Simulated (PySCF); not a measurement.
## Unknowns

No relativistic terms, isolated molecule, one averaged value for each set of equivalent atoms, one computed conformer. Shielding tensors at PBE0/pcSseg-1 (GIAO); GFN2-xTB geometry; PySCF 2.14.0 with density-fitted response routines.

Shifts are taken against calculated references (same method and geometry level): TMS for ¹H (σ = 31.72 ppm) and ¹³C (σ = 186.93 ppm). Splittings of carbon signals by F and P are missing where no couplings were computed. Where no couplings were computed, multiplicities follow the n + 1 count of equivalent neighbours, and m marks all less simple cases (inequivalent or close neighbours, rings, F or P nearby). Shifts are as computed. Against solution values, carbons near 30 ppm lie about +3 ppm off and those near 130 ppm about +5 ppm. Of 1211 compounds with measured shifts, 218 miss one by over three times the rms of a fit or turn the order of signals round; such compounds aren't used in these exercises. OH and NH positions are gas-phase values without hydrogen bonding to other molecules.

(1) C6H10FO2P. ¹H NMR (400 MHz, computed): δ 5.44 (m, 1H), 4.00 (s, 3H), 1.23 (d, 6H). ¹³C{¹H} NMR (computed): δ 266.1 (C), 184.5 (C), 54.0 (CH3), 38.3 (CH), 22.0 (CH3). Give a structure.

(2) C6H11NOSi. ¹H NMR (600 MHz, computed): δ 7.28 (d, 1H), 5.10 (m, 1H), 4.90 (m, 2H), 4.89 (m, 1H), 2.95 (t, 2H), 2.13 (t, 2H), 0.55 (br s, 2H). ¹³C{¹H} NMR (computed): δ 171.7 (C), 161.4 (CH), 97.7 (CH), 93.5 (CH), 54.1 (CH2), 50.1 (CH2). What is it?

(3) C6H11NOSi. ¹H NMR (400 MHz, computed): δ 7.71 (d, 1H), 7.43 (d, 1H), 7.38 (m, 1H), 6.61 (d, 1H), 5.02 (m, 1H), 0.19 (d, 6H). ¹³C{¹H} NMR (computed): δ 177.6 (C), 168.8 (CH), 149.7 (CH2), 141.0 (CH), -0.6 (CH3). Give a structure.

(4) C6H11NOSi. ¹H NMR (500 MHz, computed): δ 6.59 (m, 2H), 6.49 (m, 2H), 5.51 (t, 2H), 4.20 (t, 2H), 3.51 (s, 3H). ¹³C{¹H} NMR (computed): δ 126.1 (CH), 117.7 (CH), 63.1 (CH3), 62.6 (CH2). Give a structure.

Results:

(1) SMILES COC(=O)/P=C(/F)C(C)C. 5 carbon signals for 6 carbons: some carbons are equivalent by symmetry or fast rotation. Carbon types of the structure: 2 × C, 1 × CH, 3 × CH3, which accounts for all hydrogens. δC 266.1: carbon double-bonded to a heavier main-group atom. δC 184.5: carbonyl carbon. δC 54.0: methyl carbon bonded to O; pulled downfield by the heteroatom. δC 38.3: sp3 CH; saturated and bonded to C and H only.

The shifts were computed for this structure.

(2) `NCCC1=C[SiH2]C=CO1`. The formula gives 3 degrees of unsaturation (1 ring in the answer). 6 carbon signals for 6 carbons: no two carbons are equivalent. Carbon types of the structure: 1 × C, 3 × CH, 2 × CH2, leaving 4 H on heteroatoms. δC 171.7, 161.4: alkene carbon bearing oxygen; an sp2 carbon further deshielded by the attached heteroatom. δC 97.7, 93.5: β carbon of an enol-ether or enamine type C=C; the O or N lone pair pushes π density onto this β carbon and shields it. δH 2.95: hydrogen on an sp3 CH2 bonded to N; its carbon carries N, which withdraws density. δH 2.13: hydrogen on an allylic sp3 CH2; allylic position.

This is the structure that produced the data.

(3) SMILES C(N=C)(=O)/C=C\[SiH](C)C. The formula gives 3 degrees of unsaturation (no ring in the answer). 5 carbon signals for 6 carbons: some carbons are equivalent by symmetry or fast rotation. Carbon types of the structure: 1 × C, 2 × CH, 1 × CH2, 2 × CH3, leaving 1 H on heteroatoms. δC 177.6: amide carbonyl carbon; it is a carbonyl in resonance with an O or N lone pair, the region of acids, esters and amides. δC 168.8: β carbon of a C=C–C=O unit; conjugation with the carbonyl draws π density from the β position. δC 149.7: C=N carbon. δC 141.0: α carbon of a C=C–C=O unit; the olefinic region.

The shifts were computed for this structure.

(4) `COC[SiH2]n1cccc1`. The formula gives 3 degrees of unsaturation (1 ring in the answer). 4 carbon signals for 6 carbons: some carbons are equivalent by symmetry or fast rotation. Carbon types of the structure: 4 × CH, 1 × CH2, 1 × CH3, leaving 2 H on heteroatoms. δC 126.1: aromatic CH next to a ring nitrogen. δC 117.7: aromatic CH. δC 63.1: methyl carbon bonded to O; deshielded by the electronegative neighbour. δC 62.6: sp3 CH2 bonded to O and Si; the inductive effect lowers its shielding.

The data come from this structure; uniqueness wasn't tested.

Run times: 4 timed runs behind this (PBE0/pcSseg-1 NMR shielding; inputs of 20 atoms) needed 33 to 78 s of wall time each, on one thread of various Arm Neoverse and Intel Xeon processors. The hosts were shared, so the times are rough.
